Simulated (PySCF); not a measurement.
C2H5O2 (SMILES CC(O)=[OH+]), charge +1, singlet, geometry from GFN2-xTB. Base run: BLYP/def2-SVP run with PySCF.

Here is a job for PySCF.
```python
from pyscf import gto, scf, dft

mol = gto.M(
    atom='''
C    -0.05075687    0.03312616   -0.00106988
O     0.11377432    1.30478316   -0.05777828
O    -1.23877575   -0.41055690    0.02708311
H    -1.95695509    0.25637179    0.00329567
C     1.04903561   -0.93384435    0.03298616
H     2.03083415   -0.46821058    0.00540150
H     0.96274621   -1.55815232    0.92681972
H     0.94995395   -1.63357894   -0.80169884
H     1.02375979    1.65406907   -0.07975445
''',
    basis='def2-svp',
    charge=1,
    verbose=4,
)

mf = dft.RKS(mol)
mf.xc = 'blyp'
mf.kernel()
mf.analyze()
```

Each row names what was changed in the base input (with any setting that the change needs).

```json
[
 {"change": "base", "ΔE vs base (mEh)": "0.000", "fitting functions": "-"},
 {"change": "auxbasis = def2-tzvp-ri", "ΔE vs base (mEh)": "-0.293", "fitting functions": "379"},
 {"change": "auxbasis = default (with mf = mf.density_fit())", "ΔE vs base (mEh)": "-0.269", "fitting functions": "251"},
 {"change": "auxbasis = even-tempered beta=2.0", "ΔE vs base (mEh)": "-0.038", "fitting functions": "604"},
 {"change": "auxbasis = cc-pvqz-jkfit", "ΔE vs base (mEh)": "-0.049", "fitting functions": "679"},
 {"change": "auxbasis = cc-pvtz-ri", "ΔE vs base (mEh)": "-0.280", "fitting functions": "474"},
 {"change": "auxbasis = def2-universal-jfit", "ΔE vs base (mEh)": "-0.269", "fitting functions": "251"},
 {"change": "auxbasis = cc-pvtz-jkfit", "ΔE vs base (mEh)": "-0.098", "fitting functions": "466"},
 {"change": "auxbasis = cc-pvdz-jkfit", "ΔE vs base (mEh)": "-0.161", "fitting functions": "395"},
 {"change": "auxbasis = def2-svp-ri", "ΔE vs base (mEh)": "-14.749", "fitting functions": "262"}
]
```

A fitting set is made for a task (jfit for Coulomb, jkfit for Coulomb and exchange, ri for correlation) and for a family of orbital bases.
